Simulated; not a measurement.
Species: Lv. Configuration: [Rn] 5f14 6d10 7s2 7p3 6f1 (a chosen configuration; the ground configuration is not known). All-electron calculation, scalar-relativistic Kohn-Sham, SCAN, spin-polarised, spherical densities, finite nucleus; open shells are filled with parallel spins first (spin-orbit coupling, left out, can overturn this in heavy ions); meta-GGA in the generalised Kohn-Sham scheme; Fermi nuclear charge, rms radius 6.12 fm (estimated from 0.836 A^(1/3) + 0.57 fm). Program: a radial shooting solver on a logarithmic mesh with Libxc functionals.

Radial electron density D(r) = 4 pi r^2 rho(r):

```
   r/bohr * D(r) (the largest magnitude, 245, reaches the edge; | marks zero)
0.0009117 |                 *
 0.001105 |                    *
 0.001328 |                       *
 0.001596 |                           *
 0.001934 |                               *
 0.002325 |                                  *
 0.002794 |                                     *
 0.003359 |                                        *
  0.00407 |                                         *
 0.004892 |                                         *
  0.00588 |                                        *
 0.007124 |                                      *
 0.008564 |                                    *
  0.01029 |                                  *
  0.01247 |                                  *
  0.01499 |                                     *
  0.01802 |                                          *
  0.02184 |                                                 *
  0.02625 |                                                      *
  0.03155 |                                                      *
  0.03823 |                                                 *
  0.04595 |                                            *
  0.05523 |                                           *
  0.06692 |                                                *
  0.08044 |                                                      *
  0.09669 |                                                     *
   0.1172 |                                            *
   0.1408 |                                     *
   0.1693 |                                        *
   0.2035 |                                           *
   0.2465 |                                    *
   0.2963 |                        *
   0.3562 |                 *
   0.4316 |                  *
   0.5188 |                 *
   0.6236 |             *
   0.7556 |        *
   0.9083 |      *
    1.092 |    *
    1.323 |   *
     1.59 | *
    1.911 |*
    2.316 |*
    2.784 *
    3.346 *
    4.054 *
    4.873 *
    5.858 *
    7.098 *
    8.532 *
    10.26 *
    12.33 *
    14.94 *
    17.95 *
    21.58 *
    26.15 *
    31.43 *
    37.78 *
```

D(r) has 6 maxima, at r = 0.00463, 0.0291, 0.0858, 0.202, 0.460, 16.1 bohr, and minima at 0.0113, 0.0522, 0.147, 0.377, 7.21 bohr, inside which lie 1.76, 10.45, 30.32, 62.67, 115.01 electrons.

Run time: the calculation behind this took 0.64 s of wall time on one thread (processor not recorded).
